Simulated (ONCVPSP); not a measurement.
# How hard is this mercury ONCV potential?

ONCVPSP 4.0.1 input, shortened (lines: element, Z, core and valence counts, functional; n l f; lmax; l rc ep ncon nbas qcut; lloc lpopt rc5 dvloc0; l nproj debl; icmod fcfact rcfact), PBEsol, scalar-relativistic:

```
  Hg 80.00   10    4  -116133      upf
    1    0    2.00
    2    0    2.00
    2    1    6.00
    3    0    2.00
    3    1    6.00
    3    2   10.00
    4    0    2.00
    4    1    6.00
    4    2   10.00
    4    3   14.00
    5    0    2.00
    5    1    6.00
    5    2   10.00
    6    0    1.00
    2
    0    1.35    0.00    5    8    7.70
    1    1.55    0.00    4    7    7.90
    2    1.65    0.00    4    9   11.00
    4    5    0.90    2.00
    0    2    1.70
    1    1    1.70
    2    2    1.90
    0    0.00    0.00
```

Problem. For each optimised wave give the share of its norm inside rc, the residual kinetic energy above qcut (Ha) and the cutoffs (Ha) for errors of 10, 1, 0.1 and 0.01 mHa per electron.

Solution.

| wave | norm inside rc | residual KE | 10 mHa | 1 mHa | 0.1 mHa | 0.01 mHa |
| --- | --- | --- | --- | --- | --- | --- |
| 5s | 0.928 | 2.8e-03 | 25.5 | 56.2 | 90.2 | 102.2 |
| 6s | 0.060 | 1.0e-03 | 22.3 | 29.8 | 72.4 | 100.7 |
| 5p | 0.916 | 1.7e-05 | 12.3 | 16.0 | 26.5 | 39.5 |
| 5d | 0.684 | 3.1e-09 | 17.8 | 22.8 | 27.1 | 30.5 |
| d projector 2 | 0.064 | 1.4e-09 | 15.3 | 20.6 | 25.1 | 29.3 |

The occupied waves need 56 Ha and 90 Ha for 1 and 0.1 mHa. Note: no bound ghost flagged; GHOST(+) flagged for s at 39.5 eV.

Run time: the ONCVPSP run behind this needed 4.7 s (wall time) on one thread (processor not recorded).
